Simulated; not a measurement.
The thorium ion Th43+, 47 electrons, occupied as [Kr] 4d10 4f1.

Method: scalar-relativistic Kohn-Sham, PBE, spin-unpolarised, spherical densities, point nucleus; computed with a radial shooting solver on a logarithmic mesh with Libxc functionals.

Energy parts (eV):
| part | energy |
|---|---|
| total | -688446.76 |
| kinetic | 808519.27 |
| electron-nucleus | -1647170.65 |
| Hartree | 160446.09 |
| exchange-correlation | -10241.48 |

Orbitals (lengths in bohr, moments of r in powers of bohr; <r^-3> diverges for s and p1/2):
orbital,occ.,eigenvalue (eV),<r>,<r^-3>
1s,2,-111936.8,0.01408,-
2s,2,-22283.86,0.05918,-
2p,6,-18944.14,0.05487,43310
3s,2,-6969.572,0.1518,-
3p,6,-6034.056,0.1553,10580
3d,10,-5208.307,0.1409,1196
4s,2,-2963.268,0.3134,-
4p,6,-2632.366,0.3300,3264
4d,10,-2308.477,0.3313,357.4
4f,1,-1998.135,0.3079,87.69

The highest occupied level is 4f at -1998.1 eV. Summed over all electrons, <r^2> = 2.807 bohr^2, which gives a Langevin (diamagnetic) susceptibility term of -2.22 x 10^-6 cm^3/mol. For comparison, the ionisation energy in NIST's Atomic Spectra Database is 2060 eV (theoretical). In exact Kohn-Sham theory the highest level is minus the ionisation energy, but local and semilocal functionals leave it too shallow, through self-interaction and a potential that decays too fast; potentials with the right tail come closer. The density falls to 0.001 e/bohr^3 at r = 0.95 bohr.

Beside tabulated values, note that spin-unpolarised runs miss the spin-polarisation part of the exchange energy of open shells, and scalar-relativistic runs lack spin-orbit coupling.

Time and hardware: the calculation behind this needed 0.13 s on one thread (processor not recorded).
